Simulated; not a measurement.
Reactions of ClH5NOScSi (`[NH2][Sc]([Cl])[O][SiH3]`).

Program: an electronic-structure code. Geometries: PBE0-D4/def2-TZVP. ΔE: electronic, gas phase. CBS: MP2 limit from def2 TZ/QZ plus the TZ coupled-cluster correction, frozen cores. This one scheme is used for every species. Double bonds are as drawn, so ΔE can hold a change between cis and trans. Functionals use def2-TZVPP. For Sc, Se outer-core shells are correlated without core-valence functions, which leaves a few kJ/mol of doubt a bond. Scalar relativity is left out up to krypton. One conformer a species, not always the lowest.

```json
{"reaction": "`[NH2][Sc]([Cl])[O][SiH3]` + NH₃ → `[NH2][Sc]([NH2])[O][SiH3]` + HCl", "B2PLYP (kcal/mol)": "30.5", "CCSD/CBS(def2) (kcal/mol)": "30.3", "HF/CBS(def2) (kcal/mol)": "34.1", "MP2/CBS(def2) (kcal/mol)": "30.6"}
{"reaction": "`[NH2][Sc]([Cl])[O][SiH3]` + H₂O → `[OH][Sc]([Cl])[O][SiH3]` + NH₃", "B2PLYP (kcal/mol)": "-17.1", "CCSD/CBS(def2) (kcal/mol)": "-16.4", "HF/CBS(def2) (kcal/mol)": "-18.1", "MP2/CBS(def2) (kcal/mol)": "-16.5"}
{"reaction": "`[NH2][Sc]([Cl])[O][SiH3]` + H–F → `[F][Sc]([Cl])[O][SiH3]` + NH₃", "B2PLYP (kcal/mol)": "-29.2", "CCSD/CBS(def2) (kcal/mol)": "-27.0", "HF/CBS(def2) (kcal/mol)": "-30.9", "MP2/CBS(def2) (kcal/mol)": "-26.3"}
{"reaction": "`[NH2][Sc]([Cl])[O][SiH3]` + CH₄ → `[CH3][Sc]([NH2])[O][SiH3]` + HCl", "B2PLYP (kcal/mol)": "62.2", "CCSD/CBS(def2) (kcal/mol)": "59.7", "HF/CBS(def2) (kcal/mol)": "64.8", "MP2/CBS(def2) (kcal/mol)": "60.9"}
{"reaction": "`[NH2][Sc]([Cl])[O][SiH3]` + `C=C[SiH](O)F` → `[NH2][Sc]([OH])[Cl]` + `C=C[SiH](F)O[SiH3]`", "B2PLYP (kcal/mol)": "1.4", "CCSD/CBS(def2) (kcal/mol)": "1.4", "HF/CBS(def2) (kcal/mol)": "1.1", "MP2/CBS(def2) (kcal/mol)": "1.5"}
{"reaction": "`[NH2][Sc]([Cl])[O][SiH3]` + `C/C=C\\[SiH2]Cl` → `[SiH3][O][Sc]([Cl])[Cl]` + `C/C=C/[SiH2]N`", "B2PLYP (kcal/mol)": "-15.7", "CCSD/CBS(def2) (kcal/mol)": "-15.4", "HF/CBS(def2) (kcal/mol)": "-20.1", "MP2/CBS(def2) (kcal/mol)": "-14.7"}
{"reaction": "`[NH2][Sc]([Cl])[O][SiH3]` + `ClB[SeH]` → `[SiH3]B(Cl)[SeH]` + `[NH2][Sc]([OH])[Cl]`", "B2PLYP (kcal/mol)": "30.2", "CCSD/CBS(def2) (kcal/mol)": "30.1", "HF/CBS(def2) (kcal/mol)": "37.2", "MP2/CBS(def2) (kcal/mol)": "29.9"}
{"reaction": "`[NH2][Sc]([Cl])[O][SiH3]` + HCl → `[NH2][Sc]([Cl])[Cl]` + `O[SiH3]`", "B2PLYP (kcal/mol)": "-4.2", "CCSD/CBS(def2) (kcal/mol)": "-3.3", "HF/CBS(def2) (kcal/mol)": "-5.9", "MP2/CBS(def2) (kcal/mol)": "-3.6"}
```

(1) Give the CCSD(T)/CBS values in the same order. (An estimate is asked.)

Largest T1 diagnostic: 0.015, for `[F][Sc]([Cl])[O][SiH3]`.

## Answers

(1) Computed: 30.1, -16.2, -26.6, 59.7, 1.6, -15.0, 29.0, -3.2 kcal/mol.

Wall-clock times of runs on species here (2 to 14 atoms): PBE0-D4/def2-TZVPP single point (20 runs), 0.15 to 5.5 s each on 2 to 4 threads, plus one NVIDIA H100 GPU for 2 of the runs; PBE0-D4/def2-TZVP relaxation (20 runs), 0.65 to 55 s each on 2 to 4 threads, plus one NVIDIA H100 GPU for 3 of the runs; CCSD(T)/def2-TZVPP single point (20 runs), 0.25 s to 5.8 min each on 2 to 4 threads, plus one NVIDIA H100 GPU for 3 of the runs; PBE0-D4/def2-TZVP vibrational analysis (19 runs), 0.8 s to 3.7 min each on 2 to 4 threads, plus one NVIDIA H100 GPU for 3 of the runs. They ran on various AMD EPYC, Arm Neoverse and Intel Xeon processors (where recorded). Some hosts and some GPUs were shared with other jobs. The program was a development build.
